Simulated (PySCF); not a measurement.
## Telling isomers of C5H13NSi2 apart by NMR

[PySCF: PBE0/pcSseg-1 with gauge-including orbitals; structure optimised with GFN2-xTB; no relativistic terms; rapidly exchanging positions averaged; no solvent; single conformer]

References, each an isolated molecule treated in the same way: 1H (σref 31.72) and 13C (σref 186.93) against TMS. Where no couplings were computed, multiplicities follow the n + 1 count of equivalent neighbours, and m marks all less simple cases (inequivalent or close neighbours, rings, F or P nearby). Shifts are as computed. Against solution values, carbons near 30 ppm lie about +3 ppm off and those near 130 ppm about +5 ppm. Of 1211 compounds with measured shifts, 218 miss one by over three times the rms of a fit or turn the order of signals round; such compounds aren't used in these exercises. OH and NH positions are gas-phase values without hydrogen bonding to other molecules.

(1) Tabulate the signals of `NCC1=C(C[SiH3])C[SiH2]1`, `CN[C@H]1[SiH2]C=CC[SiH2]1` and their relative energies.

(2) What is the quickest way to tell NCC1=C(C[SiH3])C[SiH2]1 from CN[C@H]1[SiH2]C=CC[SiH2]1?

## Answers

(1) 
```tsv
SMILES	carbon types	δC	δH	E rel. (kcal/mol)
NCC1=C(C[SiH3])C[SiH2]1	2×C 3×CH2	163.0, 149.5, 46.0, 20.1, 18.4	4.85 (m, 2H), 3.88 (t, 3H), 3.68 (s, 2H), 2.02 (q, 2H), 1.72 (m, 2H), 0.55 (br s, 2H)	12.2
CN[C@H]1[SiH2]C=CC[SiH2]1	3×CH 1×CH2 1×CH3	158.2, 127.3, 42.0, 34.1, 16.6	7.30 (m, 1H), 5.94 (m, 1H), 5.16 (m, 1H), 4.45 (m, 1H), 4.31 (m, 1H), 3.91 (m, 1H), 2.66 (s, 3H), 2.13 (m, 1H), 1.68 (m, 1H), 1.61 (m, 1H), -0.34 (br s, 1H)	0.0
```

Energies are electronic energies at PBE0/pcSseg-1 on these geometries, without zero-point or thermal terms, each for the one conformer computed, which needn't be the lowest.

(2) Both give the same number of carbon signals, but DEPT or the intensities differ. The first has a fully substituted alkene carbon (C) at 163.0 ppm, the second an alkene CH at 158.2 ppm. In the proton spectra the most deshielded non-exchanging signals are 4.85 (m, 2H) and 7.30 (m, 1H).

Of two timed runs behind this (PBE0/pcSseg-1 NMR shielding; inputs of 21 atoms), the shorter took 47 s of wall time and the longer 2.4 min, on one thread of Intel Xeon Platinum 8375C or Intel Xeon at 2.5 GHz. The hosts were shared, so the times are rough.
